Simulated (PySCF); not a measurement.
Species: Ga(CNMe)Cl3, C2H3Cl3GaN.
SMILES: `C[N+]#[C-]->[Ga]([Cl])([Cl])[Cl]`

The closed-shell ground state was solved at several levels (PySCF, density fitting, gas phase). Isolated species at its PBE0-D3(BJ)/def2-SVP geometry, gas phase. The calculation is non-relativistic and has no spin–orbit coupling, an omission that weighs most on gallium.

| level | basis functions | HOMO (eV) | LUMO (eV) | gap (eV) | dipole (D) |
| --- | --- | --- | --- | --- | --- |
| B3LYP/pcSseg-1 (pcSseg-2 on Ga) | 201 | -8.06 | -1.89 | 6.17 | 9.49 |
| CAM-B3LYP/def2-SVPD | 203 | -9.78 | -0.59 | 9.19 | 9.57 |
| PBE0/pcSseg-1 (pcSseg-2 on Ga) | 201 | -8.38 | -1.68 | 6.70 | 9.57 |

Task: Estimate the row for PBE/pcSseg-1 (pcSseg-2 on Ga), a basis of 201 functions; the other rows only guide the guess.

Result: HOMO -6.93 eV, LUMO -2.67 eV, gap 4.26 eV, dipole 9.47 D.

Task: Over all these levels, which gives the widest orbital gap and which the narrowest?

Result: CAM-B3LYP/def2-SVPD (range-separated hybrid) has the widest, 9.19 eV, and PBE/pcSseg-1 (pcSseg-2 on Ga) (GGA) the narrowest, 4.26 eV. Functional and basis both differ between the two, so the spread mixes both effects.

Task: In the pcSseg-1 (pcSseg-2 on Ga) basis, how does the gap go with the fixed share of exact exchange?

Result: PBE (0 %) 4.26 eV; B3LYP (20 %) 6.17 eV; PBE0 (25 %) 6.70 eV. Each rise in the share widens the gap here.

Task: How far do the dipole and the HOMO energy spread over the levels?

Result: The dipole runs from 9.47 to 9.57 D (mean 9.52 D) and the HOMO from -9.78 to -6.93 eV.

Wall-clock times with 10 atoms in the input: B3LYP/pcSseg-1 Ga:pcSseg-2 NMR shielding, 1.8 min; PBE0/pcSseg-1 Ga:pcSseg-2 NMR shielding, 2.1 min; PBE/pcSseg-1 Ga:pcSseg-2 NMR shielding, 2.2 min; TDDFT CAM-B3LYP/def2-SVPD, 3 min. They ran on one thread of Intel Xeon at 2.5 GHz. The times give a sense of scale, and aren't a controlled comparison. The hosts were shared with other jobs, which can slow a run.
